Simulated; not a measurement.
Results of a calculation; reference values are marked as such.
Am, configuration [Rn] 5f6 6d1 7s2 (not the ground configuration). Code: a radial shooting solver on a logarithmic mesh with Libxc functionals. Model: scalar-relativistic Kohn-Sham, PBE, spin-unpolarised, spherical densities, finite nucleus; Fermi nuclear charge, rms radius 5.9048 fm.

Unscreened Slater integrals over Kohn-Sham orbitals (eV).

\begin{tabular}{lr}
integral & value \\ \hline
F0(6d,6d) & 7.7644 \\
F2(6d,6d) & 3.8664 \\
F4(6d,6d) & 2.4930 \\
F0(6d,7s) & 6.8375 \\
G2(6d,7s) & 2.7926 \\
F0(6d,5f) & 10.040 \\
F2(6d,5f) & 2.9716 \\
F4(6d,5f) & 1.5350 \\
G1(6d,5f) & 1.7757 \\
G3(6d,5f) & 1.2734 \\
G5(6d,5f) & 0.94334 \\
F0(6d,6p) & 9.6671 \\
F2(6d,6p) & 4.0846 \\
G1(6d,6p) & 4.1712 \\
G3(6d,6p) & 2.5842 \\
F0(7s,7s) & 6.3215 \\
F0(7s,5f) & 8.0345 \\
G3(7s,5f) & 0.46344 \\
F0(7s,6p) & 7.8312 \\
G1(7s,6p) & 0.72305 \\
F0(5f,5f) & 19.508 \\
F2(5f,5f) & 9.5526 \\
F4(5f,5f) & 6.1890 \\
F6(5f,5f) & 4.5263 \\
F0(5f,6p) & 15.953 \\
F2(5f,6p) & 7.1521 \\
G2(5f,6p) & 4.9104 \\
G4(5f,6p) & 3.5819 \\
F0(6p,6p) & 14.314 \\
F2(6p,6p) & 7.8060 \\
\end{tabular}

Derived for the open shells (J is the average intra-shell exchange parameter used in DFT+U). 5f: F4/F2 = 0.648, F6/F2 = 0.474, J = (286 F2 + 195 F4 + 250 F6)/6435 = 0.7880 eV. 6d: Racah B = F2/49 - 5 F4/441 = 0.05064 eV, C = 35 F4/441 = 0.1979 eV, C/B = 3.91, F4/F2 = 0.645, J = (F2 + F4)/14 = 0.4542 eV.

Run time: the calculation behind this took 0.2 s on one thread (processor not recorded).
